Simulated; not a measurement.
Reactions of C6H5F3Ge, SMILES `[F][Ge]([F])([F])[c]1ccccc1`.

Program: an electronic-structure code. Geometries: PBE0-D4/def2-TZVP. ΔE: electronic, gas phase. CCSD(T)/CBS adds triple-zeta CCSD(T) − MP2 to the extrapolated MP2 energy (def2 sets, frozen cores). This one scheme is used for every species, atoms too. For atomizations the MP2-based limit and the directly extrapolated one differ by several kJ/mol either way, and by 10 to 25 for some Ge, Se and Sn compounds, so smaller differences from it don't rank the levels. DFT in def2-TZVPP. No spin–orbit coupling; open shells (•) take unrestricted orbitals. Spin–orbit coupling would lower the free atoms: a little for C, F; clearly for Ge. def2 core potentials past Kr. Bonds to Ge, I are less sure, by a few kJ/mol each and by 10 to 20 or more in all where they break to atoms, as the def2 sets lack core-valence functions. Scalar relativity is left out up to krypton. Each species was taken in one conformer, which may not be the lowest. Close contacts that the SMILES don't draw, and that count in the energies: Ge···O 2.15 Å in `CC(=O)[O][Ge]([F])([F])[F]`.

```json
{"reaction": "`[F][Ge]([F])([F])[c]1ccccc1` + HCl → `[F][Ge]([F])([F])[Cl]` + `c1ccccc1`", "LDA (SPW92) (eV)": "-0.48", "HF/CBS(def2) (eV)": "-0.76", "CCSD(T)/CBS(def2) (eV)": "-0.48"}
{"reaction": "`[F][Ge]([F])([F])[c]1ccccc1` + H₂S → `Sc1ccccc1` + `[F][GeH]([F])[F]`", "LDA (SPW92) (eV)": "0.36", "HF/CBS(def2) (eV)": "0.51", "CCSD(T)/CBS(def2) (eV)": "0.53"}
{"reaction": "`[F][Ge]([F])([F])[c]1ccccc1` + `N=C=O` → `O=C=[N][Ge]([F])([F])[F]` + `c1ccccc1`", "LDA (SPW92) (eV)": "-0.17", "HF/CBS(def2) (eV)": "-0.64", "CCSD(T)/CBS(def2) (eV)": "-0.29"}
{"reaction": "`[F][Ge]([F])([F])[c]1ccccc1` → 6 C• + 3 F• + Ge• + 5 H•", "LDA (SPW92) (eV)": "84.67", "HF/CBS(def2) (eV)": "53.30", "CCSD(T)/CBS(def2) (eV)": "72.68"}
{"reaction": "`[F][Ge]([F])([F])[c]1ccccc1` + `CC(=O)O` → `CC(=O)[O][Ge]([F])([F])[F]` + `c1ccccc1`", "LDA (SPW92) (eV)": "-0.26", "HF/CBS(def2) (eV)": "-0.24", "CCSD(T)/CBS(def2) (eV)": "-0.18"}
{"reaction": "`[F][Ge]([F])([F])[c]1ccccc1` + NH₃ → `[NH2][Ge]([F])([F])[F]` + `c1ccccc1`", "LDA (SPW92) (eV)": "-0.15", "HF/CBS(def2) (eV)": "-0.39", "CCSD(T)/CBS(def2) (eV)": "-0.15"}
{"reaction": "`[F][Ge]([F])([F])[c]1ccccc1` + `C[SiH2][NH][GeH3]` → `C[SiH2][N]([GeH3])c1ccccc1` + `[F][GeH]([F])[F]`", "LDA (SPW92) (eV)": "0.27", "HF/CBS(def2) (eV)": "0.74", "CCSD(T)/CBS(def2) (eV)": "0.53"}
{"reaction": "`[F][Ge]([F])([F])[c]1ccccc1` + CH₃OH → `C[O][Ge]([F])([F])[F]` + `c1ccccc1`", "LDA (SPW92) (eV)": "-0.22", "HF/CBS(def2) (eV)": "-0.54", "CCSD(T)/CBS(def2) (eV)": "-0.28"}
{"reaction": "`[F][Ge]([F])([F])[c]1ccccc1` → `[F][Ge][F]` + `Fc1ccccc1`", "LDA (SPW92) (eV)": "1.66", "HF/CBS(def2) (eV)": "1.80", "CCSD(T)/CBS(def2) (eV)": "1.85"}
{"reaction": "`[F][Ge]([F])([F])[c]1ccccc1` + HI → `[F][Ge]([F])([F])[I]` + `c1ccccc1`", "LDA (SPW92) (eV)": "-0.62", "HF/CBS(def2) (eV)": "-0.76", "CCSD(T)/CBS(def2) (eV)": "-0.62"}
```

Largest T1 diagnostic: 0.018, for `N=C=O`.

Wall-clock times of runs on species here (2 to 23 atoms): PBE0-D4/def2-TZVPP single point (21 runs), 0.2 to 26 s each on 2 to 6 threads, plus one NVIDIA H100 GPU for 4 of the runs; PBE0-D4/def2-TZVP relaxation (21 runs), 0.6 s to 2.1 min each on 2 to 6 threads, plus one NVIDIA H100 GPU for 5 of the runs; CCSD(T)/def2-TZVPP single point (21 runs), 0.25 s to 5.1 min each on 2 to 6 threads, plus one NVIDIA H100 GPU for 6 of the runs; PBE0-D4/def2-TZVP vibrational analysis (18 runs), 1.5 s to 4.7 min each on 2 to 4 threads, plus one NVIDIA H100 GPU for 3 of the runs. They ran on various AMD EPYC, Arm Neoverse and Intel Xeon processors (where recorded). Some hosts and some GPUs were shared with other jobs. The program was a development build.
